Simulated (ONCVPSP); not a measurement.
# aluminium (Al): ONCV pseudisation with LDA (Perdew-Zunger), scalar-relativistic reference atom.

ONCVPSP 4.0.1 was run on this input:

```
# ATOM AND REFERENCE CONFIGURATION
# atsym  z   nc   nv     iexc    psfile
  Al 13.00    3    2        3      upf
#
#   n    l    f
    1    0    2.00
    2    0    2.00
    2    1    6.00
    3    0    2.00
    3    1    0.75
#
# PSEUDOPOTENTIAL AND OPTIMIZATION
# lmax
    1
#
#   l,   rc,      ep,       ncon, nbas, qcut
    0    2.05    0.00    4    7    3.30
    1    1.95    0.00    4    9    5.10
#
# LOCAL POTENTIAL
# lloc, lpopt,  rc(5),   dvloc0
    4    5    1.70    0.00
#
# VANDERBILT-KLEINMAN-BYLANDER PROJECTORs
# l, nproj, debl
    0    1    3.00
    1    2    2.80
#
# MODEL CORE CHARGE
# icmod, fcfact, rcfact
    0    0.00    0.00
#
# LOG DERIVATIVE ANALYSIS
# epsh1, epsh2, depsh
   -2.00    5.00    0.02
#
# OUTPUT GRID
# rlmax, drl
    6.00    0.01
#
# TEST CONFIGURATIONS
# ncnf
    4
# nvcnf
#   n    l    f
    2
    3    0    2.00
    3    1    1.00
#
    2
    3    0    2.00
    3    1    0.00
#
    2
    3    0    1.00
    3    1    0.00
#
    2
    3    0    1.00
    3    1    2.00
#
```

Command:

```bash
oncvpsp.x < Al.dat > Al.out
```

Resulting log (shortened: citation, most of the input echo, consistency checks and plot data are left out):

```
ONCVPSP  (Optimized Norm-Conservinng Vanderbilt PSeudopotential)
scalar-relativistic version 4.0.1

#   n    l    f        energy (Ha)
    1    0    2.00    -5.5350247E+01
    2    0    2.00    -4.0177554E+00
    2    1    6.00    -2.6292885E+00
    3    0    2.00    -3.4738264E-01
    3    1    0.75    -1.5552642E-01

Reference configufation results
  iterations    26
  all-electron total energy (Ha)   -2.41731666D+02

Begin loop to  construct optimized pseudo wave functions
and semi-local pseudopoentials for all angular momenta

Calculating optimized projector #   1

 for l=   0

    Fraction of norm inside rc  0.364630
    Optimizing pswf for qcut=   3.30 a_B^-1,  ecut=   5.44 Ha
    Residual kinetic energy error=  1.09D-03 Ha

    Energy error per electron        Cutoff
         Ha          eV             Ha
         0.01000     0.27211        3.30
         0.00100     0.02721        5.64
         0.00010     0.00272       21.94
         0.00001     0.00027       28.46

   Wellstate for l =  1  n =  5
     eigenvalue =   2.6445
     asymptotic potential =   3.1445
     half-point radius =  3.5826

Calculating optimized projector #   1

 for l=   1

    Fraction of norm inside rc  0.159726
    Optimizing pswf for qcut=   5.10 a_B^-1,  ecut=  13.03 Ha
    Residual kinetic energy error=  3.93D-06 Ha

    Energy error per electron        Cutoff
         Ha          eV             Ha
         0.01000     0.27211        1.36
         0.00100     0.02721        2.21
         0.00010     0.00272        4.78
         0.00001     0.00027        7.67

Calculating optimized projector #   2

 for l=   1

    Fraction of norm inside rc  0.142311
    Optimizing pswf for qcut=   5.10 a_B^-1,  ecut=  13.03 Ha
    Residual kinetic energy error=  1.08D-03 Ha

    Energy error per electron        Cutoff
         Ha          eV             Ha
         0.01000     0.27211        6.11
         0.00100     0.02721       13.63
         0.00010     0.00272       83.73
         0.00001     0.00027       96.62

Construct Vanderbilt / Kleinmman-Bylander projectors

B matrix Hermiticity error, ll=   1
   1   2   -7.4970E-05

  Orthonormal projector coefficients  2.1273E+00  4.2576E-01

Pseudoatom total energy   -1.914559

Diagnostic tests using Vanderbilt-Kleinman-Bylander pseudopotentials
  1 or more projectors used as specified by nproj input data

   l    rcore       rmatch      e in        delta e   norm test  slope test

   0   2.0575555   2.1200274  -0.3473826  -0.0000010   1.0000000   1.0000327

   1   1.9614070   2.0209595  -0.1555264   0.0000008   1.0000126   1.0000092
   1   1.9614070   2.0209595   2.6444736   0.0000106   1.0001413   1.0001413

 Testing for bound ghosts
   n   l    E NL Schr. Eq   E Basis Diag.   E Cutoff

   1   0       -0.347384       -0.343236     29.51

   2   1       -0.155526       -0.130121    102.06

 Testing for highly-localized positive-energy ghosts
       l    <radius>/rc     E Basis Diag.   E Cutoff

Test configuration 0

   n   l     f        eae           eps        diff
   1   0  2.0000  -55.35024708
   2   0  2.0000   -4.01775536
   2   1  6.0000   -2.62928851
   3   0  2.0000   -0.34738264   -0.34738365   -1.01D-06
   3   1  0.7500   -0.15552642   -0.15552560    8.29D-07

    Total energies and differences
      AE_ref= -2.41731666D+02  AE_tst= -2.41731666D+02  dif=  0.00D+00
      PS_ref= -1.91455898D+00  PS_tst= -1.91455898D+00  dif= -1.11D-15
      PSP excitation error=  1.11D-15

Test configuration 1

   n   l     f        eae           eps        diff
   1   0  2.0000  -55.28208704
   2   0  2.0000   -3.95038460
   2   1  6.0000   -2.56184968
   3   0  2.0000   -0.28795680   -0.28802058   -6.38D-05
   3   1  1.0000   -0.10248945   -0.10251366   -2.42D-05

    Total energies and differences
      AE_ref= -2.41731666D+02  AE_tst= -2.41763826D+02  dif= -3.22D-02
      PS_ref= -1.91455898D+00  PS_tst= -1.94672412D+00  dif= -3.22D-02
      PSP excitation error=  4.97D-06

Test configuration 2

   n   l     f        eae           eps        diff
   1   0  2.0000  -55.59533003
   2   0  2.0000   -4.25788200
   2   1  6.0000   -2.86975012
   3   0  2.0000   -0.54842895   -0.54770168    7.27D-04

    Total energies and differences
      AE_ref= -2.41731666D+02  AE_tst= -2.41548964D+02  dif=  1.83D-01
      PS_ref= -1.91455898D+00  PS_tst= -1.73197337D+00  dif=  1.83D-01
      PSP excitation error=  1.16D-04

Test configuration 3

   n   l     f        eae           eps        diff
   1   0  2.0000  -56.06073580
   2   0  2.0000   -4.70923480
   2   1  6.0000   -3.32102911
   3   0  1.0000   -0.87962415   -0.87260238    7.02D-03

    Total energies and differences
      AE_ref= -2.41731666D+02  AE_tst= -2.40836863D+02  dif=  8.95D-01
      PS_ref= -1.91455898D+00  PS_tst= -1.02301566D+00  dif=  8.92D-01
      PSP excitation error=  3.26D-03

Test configuration 4

   n   l     f        eae           eps        diff
   1   0  2.0000  -55.34908564
   2   0  2.0000   -4.01591341
   2   1  6.0000   -2.62683573
   3   0  1.0000   -0.31857893   -0.31795813    6.21D-04
   3   1  2.0000   -0.12534374   -0.12523228    1.11D-04

    Total energies and differences
      AE_ref= -2.41731666D+02  AE_tst= -2.41574370D+02  dif=  1.57D-01
      PS_ref= -1.91455898D+00  PS_tst= -1.75748933D+00  dif=  1.57D-01
      PSP excitation error=  2.26D-04
```

The run took about 1.7 s on one core of a shared server CPU.
